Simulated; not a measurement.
Results of a calculation; reference values are marked as such.
All-electron atom: Ts I in [Rn] 5f14 6d9 7s2 7p5 6f1 (a chosen configuration; the ground configuration is not known). Code: a radial shooting solver on a logarithmic mesh with Libxc functionals. Model: Dirac Kohn-Sham, PBEsol, spin-unpolarised, spherical densities, finite nucleus; open shells are shared between the two j in proportion to 2j + 1; Fermi nuclear charge, rms radius 6.13 fm (estimated from 0.836 A^(1/3) + 0.57 fm).

Spin-orbit splittings of the eigenvalues, e(l+1/2) - e(l-1/2), with zeta = 2 splitting/(2l+1) and mean radii in bohr:

2p: occ. 6; splitting (eV) 14020; zeta (eV) 9346; <r> j=l-1/2 0.02801; <r> j=l+1/2 0.04238
3p: occ. 6; splitting (eV) 3416; zeta (eV) 2278; <r> j=l-1/2 0.09030; <r> j=l+1/2 0.1159
3d: occ. 10; splitting (eV) 547.7; zeta (eV) 219.1; <r> j=l-1/2 0.09851; <r> j=l+1/2 0.1053
4p: occ. 6; splitting (eV) 988.1; zeta (eV) 658.7; <r> j=l-1/2 0.2060; <r> j=l+1/2 0.2522
4d: occ. 10; splitting (eV) 151.0; zeta (eV) 60.40; <r> j=l-1/2 0.2431; <r> j=l+1/2 0.2549
4f: occ. 14; splitting (eV) 45.08; zeta (eV) 12.88; <r> j=l-1/2 0.2337; <r> j=l+1/2 0.2392
5p: occ. 6; splitting (eV) 292.7; zeta (eV) 195.2; <r> j=l-1/2 0.4190; <r> j=l+1/2 0.5072
5d: occ. 10; splitting (eV) 39.96; zeta (eV) 15.98; <r> j=l-1/2 0.5307; <r> j=l+1/2 0.5556
5f: occ. 14; splitting (eV) 9.163; zeta (eV) 2.618; <r> j=l-1/2 0.6196; <r> j=l+1/2 0.6340
6p: occ. 6; splitting (eV) 68.92; zeta (eV) 45.95; <r> j=l-1/2 0.8657; <r> j=l+1/2 1.076
6d: occ. 9; splitting (eV) 6.507; zeta (eV) 2.603; <r> j=l-1/2 1.289; <r> j=l+1/2 1.369
6f: occ. 1; splitting (eV) 0.0004436; zeta (eV) 0.0001267; <r> j=l-1/2 16.99; <r> j=l+1/2 17.01
7p: occ. 5; splitting (eV) 9.391; zeta (eV) 6.261; <r> j=l-1/2 2.095; <r> j=l+1/2 2.788

Run time: the run behind this needed 0.34 s of wall time on one thread of Arm Neoverse N1. The host was shared with other jobs, which can slow a run.
